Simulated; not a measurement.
Po52+, 32 electrons, occupied as [Ar] 3d10 4s2 4p2 (the NIST ground configuration). Calculated with a radial shooting solver on a logarithmic mesh with Libxc functionals: scalar-relativistic Kohn-Sham, r2SCAN, spin-polarised, spherical densities, finite nucleus; open shells are filled with parallel spins first (spin-orbit coupling, left out, can overturn this in heavy ions); meta-GGA in the generalised Kohn-Sham scheme; Fermi nuclear charge, rms radius 5.5628 fm.

Radial electron density D(r) = 4 pi r^2 rho(r):

```
   r/bohr * D(r) (the largest magnitude, 157, reaches the edge; | marks zero)
  0.00108 |    *
 0.001217 |     *
 0.001373 |       *
 0.001547 |        *
 0.001745 |         *
 0.001967 |           *
   0.0022 |             *
 0.002481 |               *
 0.002797 |                 *
 0.003154 |                    *
 0.003556 |                      *
 0.004009 |                         *
 0.004521 |                            *
 0.005056 |                               *
 0.005701 |                                 *
 0.006428 |                                    *
 0.007247 |                                      *
 0.008171 |                                       *
 0.009213 |                                        *
  0.01039 |                                        *
  0.01162 |                                        *
   0.0131 |                                       *
  0.01477 |                                     *
  0.01665 |                                    *
  0.01878 |                                   *
  0.02117 |                                   *
  0.02387 |                                    *
   0.0267 |                                       *
   0.0301 |                                          *
  0.03394 |                                              *
  0.03827 |                                                  *
  0.04315 |                                                     *
  0.04865 |                                                      *
  0.05485 |                                                    *
  0.06135 |                                                 *
  0.06917 |                                            *
  0.07799 |                                         *
  0.08794 |                                       *
  0.09915 |                                         *
   0.1118 |                                            *
    0.126 |                                               *
    0.141 |                                               *
    0.159 |                                           *
   0.1792 |                                   *
   0.2021 |                          *
   0.2278 |                  *
   0.2569 |            *
   0.2896 |         *
    0.324 |       *
   0.3653 |     *
   0.4118 |   *
   0.4643 | *
   0.5236 |*
   0.5903 *
   0.6656 *
   0.7444 *
   0.8394 *
   0.9464 *
```

D(r) has 3 maxima, at r = 0.0101, 0.0475, 0.134 bohr, and minima at 0.0200, 0.0879 bohr, inside which lie 1.88, 10.96 electrons.

The run behind this took 0.15 s of wall time on one thread (processor not recorded).
